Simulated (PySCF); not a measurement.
# Static response to an electric field

Species: C7H9FO.
Atom-mapped SMILES: `[CH3:1][C:2]#[C:3][C@:4]1([F:5])[CH2:6][CH2:7][O:8][CH2:9]1` (hydrogens: H10, H11, H12 on C1; H13, H14 on C6; H15, H16 on C7; H17, H18 on C9)

Structure used (GFN2-xTB), in Å, numbered top down from 1:
```xyz
18
C7H9FO angstrom
C      3.5520    0.3558   -0.0297
C      2.1527    0.0036   -0.0671
C      0.9841   -0.2643   -0.0899
C     -0.4187   -0.6280   -0.1050
F     -0.5346   -1.9562   -0.5210
C     -1.2805    0.2642   -1.0155
C     -2.5377    0.4788   -0.1674
O     -2.0730    0.5175    1.1654
C     -1.0975   -0.4886    1.2834
H      3.7041    1.3285   -0.4960
H      3.8963    0.3970    1.0032
H      4.1338   -0.3912   -0.5682
H     -0.7698    1.2102   -1.1937
H     -1.4801   -0.2284   -1.9645
H     -3.2378   -0.3585   -0.3031
H     -3.0492    1.4191   -0.3692
H     -0.3987   -0.1975    2.0687
H     -1.5543   -1.4556    1.5380
```

Level: PBE0/def2-SVPD (PySCF), static field, nuclei fixed, core orbitals frozen in the response. The polarisability tensor in these axes (au):

```
x   113.91   4.20   1.04
y     4.20  70.53  -1.69
z     1.04  -1.69  71.89
```

**Question.** Diagonalise the tensor; give its mean and Δα, where Δα² is half the sum of the squared differences of the eigenvalues.

**Answer.** Principal values 69.02, 72.98 and 114.33 au; mean 85.44 au = 12.66 Å³ = 14.09 × 10⁻⁴⁰ C²·m²/J; Δα = 43.46 au (51 % of the mean).

**Question.** What is the dipole moment, and where does it point?

**Answer.** (1.32, 1.21, -0.67) D, 1.91 D in size, pointing from the negative to the positive side. Measured along this direction, the outermost atoms are H18 at the negative end and H10 at the positive end.

**Question.** What would n − 1 = 2πNα be for an ideal gas of these molecules at 273.15 K and 1 atm, electronic part alone?

**Answer.** N = p/kT = 2.6868 × 10¹⁹ cm⁻³, so n − 1 = 2π × N × 12.66 × 10⁻²⁴ cm³ = 2137 × 10⁻⁶ at long wavelengths, for an ideal gas.

**Question.** What are the principal values of the traceless quadrupole moment, Θ = ½Σq(3rr − r²1), about the centre of nuclear charge?

**Answer.** -12.97, 0.29, 12.69 D·Å. The values depend on the origin, since the dipole doesn't vanish. The electronic extent ⟨r²⟩ about the same centre is 1414 bohr², a root-mean-square distance of 2.41 Å for the 68 electrons.

**Question.** How large is μ²/3kT at 250 K beside α?

**Answer.** In Gaussian units μ²/3kT = 35.28 Å³ against 12.66 Å³, a ratio of 2.79; the Debye molar polarisation (4π/3)N_A(α + μ²/3kT) is 120.9 cm³/mol, leaving out the vibrational part.

**Question.** Sum over states: ᾱ = Σ f/ω², ω in Eh. What share falls to these 6 lowest TDDFT singlets (eV, f)? 6.10, 0.0008; 6.71, 0.0009; 6.80, 0.0073; 7.03, 0.0069; 7.16, 0.0171; 7.24, 0.0069.

**Answer.** They add up to 0.60 au, 0.7 % of the 85.44 au; the largest single term is 0.25 au, from the state at 7.16 eV. Terms in order: 0.01, 0.01, 0.12, 0.10, 0.25, 0.10 au. Higher excitations give the rest. The strengths listed sum to 0.040.

The structure is a single GFN2-xTB conformer in the gas phase; no vibrational or solvent corrections.

The TDDFT PBE0/def2-SVPD run behind this (18 atoms in its input) took 58 s of wall time on one thread of Arm Neoverse V1, with a peak memory of 1 GiB. The host was shared with other jobs.
